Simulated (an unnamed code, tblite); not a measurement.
Cost and result up the ladder for CuBr2(NCMe)2 (C₄H₆Br₂CuN₂) (15 atoms). Total charge 0; doublet. Geometry: PBE-D4/def2-SVP.

```xyz
15

Cu   -0.275   -0.920   -0.852
Br   -2.298   -1.813   -1.655
N    -0.912    1.013   -0.780
C    -1.572    1.940   -1.045
C    -2.436    3.046   -1.410
H    -3.272    2.667   -2.035
H    -1.872    3.806   -1.988
H    -2.857    3.525   -0.503
Br    1.161   -2.211   -2.198
N     0.863   -1.033    0.830
C     1.688   -1.455    1.542
C     2.738   -2.025    2.365
H     3.366   -1.227    2.808
H     3.377   -2.679    1.737
H     2.301   -2.632    3.184
```

The unnamed code on 4 threads of Arm Neoverse V2 on a shared host; xTB runs through tblite. Times are rough, summed over both states, and most runs start from the orbitals of an earlier one. B2PLYP/def2-TZVP serves as the yardstick here, not as an exact answer. The other state is a triplet.

The xTB rows come from tblite. Correlated methods freeze 33 core orbitals; core or outer-core shells of Br are correlated, in sets that lack core-valence functions. HOMO above LUMO, or a gap near zero within one spin, warns that the state may not be the lowest or that an electron is smeared out. No other spin state of charge 0 was run.

Correlated methods converge slowly with the basis.

Raw xTB energies of ions are shifted by several eV, and xTB has no spin-polarisation term.

```
                         level  functions  vertical IE (eV)  difference from B2PLYP/def2-TZVP (eV)                                     remarks
              B2PLYP/def2-TZVP        363              8.02                                   0.00                                           –
                      GFN2-xTB         57             12.71                                   4.69                                           –
             PBE0-D4/def2-TZVP        363              7.97                                  -0.05                                           –
                      GFN1-xTB         63             12.38                                   4.36                                           –
PBE-D4/def2-TZVP (with forces)        363              7.77                                  -0.25  gap within one spin near zero (+1 triplet)
```

Question: Estimate how long each takes.

Answer: PBE-D4/def2-TZVP (with forces) 45 s; PBE0-D4/def2-TZVP 1.7 min; B2PLYP/def2-TZVP 2.5 min. On shared hardware such times vary by a factor of up to 3.

Cost (inputs of 15 atoms) on Arm Neoverse V2: PBE-D4/def2-TZVP single point in the unnamed code (2 runs), 13 to 32 s each on 4 threads; PBE0-D4/def2-TZVP single point in the unnamed code (2 runs), 32 to 69 s each on 4 threads. Each time covers all that its run computed. The machines were shared with other jobs. The unnamed code was a development build.
